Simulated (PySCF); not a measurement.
C2H8BeN2 (SMILES C[N](C)[Be][NH2]), singlet, geometry from GFN2-xTB (such geometries of metal compounds can be far from the true shape).

The PySCF input:
```python
from pyscf import gto, scf
from pyscf.prop import polarizability

mol = gto.M(
    atom='''
Be    0.683012    0.574027   -0.519698
N     1.685899    1.416888   -1.282785
H     2.644718    1.592158   -1.033863
H     1.529360    1.915883   -2.142153
N    -0.321576   -0.270263    0.244684
C    -1.199671    0.228065    1.273938
C    -0.530813   -1.682424    0.042771
H    -2.253600    0.071640    1.003799
H    -1.020785   -0.286177    2.228802
H    -1.033179    1.292247    1.417227
H    -0.334412   -2.246695    0.965395
H    -1.567227   -1.888878   -0.259608
H     0.135712   -2.046510   -0.734352
''',
    basis='6-31g',
    charge=0,
    spin=0,
    verbose=4,
)

mf = scf.RHF(mol)
mf.kernel()
alpha = mf.Polarizability().polarizability()[2, 2]
print('alpha_zz =', alpha)
```

Task: Estimate the dipole moment that PySCF with HF/6-31G, polarisability returns for this input.

Result: 0.48 D

Task: What HOMO energy does HF/6-31G, polarisability give?

Result: -8.91 eV

Task: Predict the nuclear repulsion energy from HF/6-31G, polarisability.

Result: 150.3426 Eh

Task: What polarisability along z does HF/6-31G, polarisability give?

Result: 41.8 bohr³

Task: Give the Mulliken (on the basis functions themselves) charges in atom order at the level HF/6-31G, polarisability.

Result: Be1 0.81, N2 -1.04, H3 0.32, H4 0.32, N5 -0.84, C6 -0.20, C7 -0.20, H8 0.14, H9 0.14, H10 0.14, H11 0.14, H12 0.14, H13 0.14
